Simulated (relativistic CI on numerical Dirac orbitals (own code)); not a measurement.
# Inner-shell lines of Mc95+

These numbers are calculated, not measured: Dirac-Coulomb-Breit CI, separate exchange-only KLI orbitals for each configuration, a model potential for QED, valence Slater integrals scaled by 0.85 (own radial code, finite nucleus).

CI space (outside the closed core 2s2 2p6 3s2 3p6): 1s²3d², 1s3d²4p. Levels of other configurations are missing.

The table holds the strongest lines. The upper levels have an inner-shell vacancy. Auger decay, open to those above the ionisation limit, is not computed, and radiative decays to configurations outside the model are missing too. Absolute energies can be off by a few tenths of a per cent, and at this charge the scaling can make term splittings too narrow, so close lines can change order. LS names give the leading component, which can be well under half, for lower levels too. Brackets number the levels in order of energy.

| E (eV) | Upper | Lower | A (s⁻¹) | gA (s⁻¹) |
| --- | --- | --- | --- | --- |
| 204644.5 | 1s3d²4p ³G°5 [19] | 1s²3d² ¹G4 [5] | 3.87e+15 | 4.26e+16 |
| 204647.2 | 1s3d²4p ³G°4 [16] | 1s²3d² ³F3 [3] | 3.80e+15 | 3.42e+16 |
| 204656.3 | 1s3d²4p ³F°4 [23] | 1s²3d² ¹G4 [5] | 3.67e+15 | 3.30e+16 |
| 204673.4 | 1s3d²4p ³G°5 [32] | 1s²3d² ³F4 [7] | 3.88e+15 | 4.27e+16 |
| 204677.3 | 1s3d²4p ³F°4 [33] | 1s²3d² ³F4 [7] | 3.75e+15 | 3.38e+16 |
| 205979.7 | 1s3d²4p ³P°1 [51] | 1s²3d² ³P0 [2] | 1.04e+16 | 3.12e+16 |
| 205985.1 | 1s3d²4p ³G°3 [49] | 1s²3d² ³F2 [1] | 8.42e+15 | 5.89e+16 |
| 205998.6 | 1s3d²4p ³D°3 [68] | 1s²3d² ³P2 [4] | 7.39e+15 | 5.18e+16 |
| 205999.1 | 1s3d²4p ³G°4 [56] | 1s²3d² ³F3 [3] | 3.91e+15 | 3.52e+16 |
| 205999.6 | 1s3d²4p ³D°2 [78] | 1s²3d² ³P1 [6] | 8.67e+15 | 4.34e+16 |
| 206000.9 | 1s3d²4p ³F°3 [59] | 1s²3d² ³F3 [3] | 6.56e+15 | 4.59e+16 |
| 206002.9 | 1s3d²4p ¹G°4 [74] | 1s²3d² ¹G4 [5] | 6.31e+15 | 5.68e+16 |
| 206005.0 | 1s3d²4p ³F°4 [62] | 1s²3d² ³F3 [3] | 3.67e+15 | 3.30e+16 |
| 206007.2 | 1s3d²4p ¹H°5 [77] | 1s²3d² ¹G4 [5] | 8.77e+15 | 9.64e+16 |
| 206021.8 | 1s3d²4p ³F°4 [86] | 1s²3d² ³F4 [7] | 9.08e+15 | 8.17e+16 |
| 206021.8 | 1s3d²4p ³D°3 [95] | 1s²3d² ¹D2 [8] | 1.03e+16 | 7.20e+16 |
| 206023.1 | 1s3d²4p ³G°5 [87] | 1s²3d² ³F4 [7] | 9.39e+15 | 1.03e+17 |
| 206023.4 | 1s3d²4p ¹P°1 [99] | 1s²3d² ¹S0 [9] | 1.05e+16 | 3.14e+16 |
| 206025.3 | 1s3d²4p ³D°3 [89] | 1s²3d² ³F4 [7] | 5.56e+15 | 3.89e+16 |
| 206026.2 | 1s3d²4p ¹D°2 [97] | 1s²3d² ¹D2 [8] | 8.32e+15 | 4.16e+16 |

The run behind this needed 0.19 s on one thread (processor not recorded).
